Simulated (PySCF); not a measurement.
SMILES C=C(C)/C(C)=C/OC, C7H12O

Geometry (Å), atoms numbered from 1 in this order:
```xyz
20

C    -2.9717   -0.1484   -0.7264
C    -1.8068    0.4182   -0.3582
C    -1.7587    1.8895   -0.0464
C    -0.5708   -0.3705   -0.2538
C    -0.5990   -1.8405   -0.5464
C     0.5878    0.2248    0.1011
O     1.7469   -0.4524    0.2099
C     2.8699    0.3010    0.5746
H    -3.0562   -1.2101   -0.9645
H    -3.8845    0.4478   -0.8000
H    -1.0671    2.4230   -0.7188
H    -2.7521    2.3443   -0.1569
H    -1.4153    2.0733    0.9846
H     0.3923   -2.2859   -0.3988
H    -1.3144   -2.3626    0.1094
H    -0.9127   -2.0338   -1.5853
H     0.6480    1.2957    0.3218
H     3.7212   -0.3893    0.6334
H     3.0994    1.0817   -0.1729
H     2.7374    0.7825    1.5603
```

The calculation used quadratic response CAM-B3LYP/aug-cc-pVDZ first hyperpolarisability, Taylor convention, gas phase in PySCF. Geometry: PBE0-D3(BJ)/def2-SVP.

**Question.** Give the tensor of the static β(0;0,0) in the axes of these coordinates.

**Answer.** In au, Taylor convention; rows are the first index (the induced dipole):
```tsv
	xx	yy	zz	xy	xz	yz
x	+430.8	-8.4	+40.4	-111.7	+54.0	-25.2
y	-111.7	-35.4	-37.4	-8.4	-25.2	+3.5
z	+54.0	+3.5	+6.1	-25.2	+40.4	-37.4
```
Norm of βᵢ = ⅓ Σⱼ (βᵢⱼⱼ + βⱼᵢⱼ + βⱼⱼᵢ): 502.3 au, hyper-Rayleigh value 206.6 au.

Cost: the PySCF run behind this (20 atoms in its input) needed 83 s on one thread of Arm Neoverse V1, with a peak memory of 1.2 GiB. The host was shared with other jobs, which can slow a run.
